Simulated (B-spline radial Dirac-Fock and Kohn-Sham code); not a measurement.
Calculated with a B-spline atomic structure program, using multi-electron Dirac-Fock with separately optimised hole states, Breit and Lamb-shift corrections added in first order. Free atoms and ions in their tabulated ground configurations, energies from the vacuum level.

Problem. Order these levels by binding energy, lowest first.
A. U²⁺ 5p3/2
B. Ce³⁺ 4s
C. Ts 5d5/2
D. Au 4d5/2
E. Er⁴⁺ 4d5/2
F. Sg²⁺ 5p3/2

Solution. A (221.9 eV), E (236.0 eV), B (334.9 eV), D (344.8 eV), C (379.4 eV), F (387.7 eV).
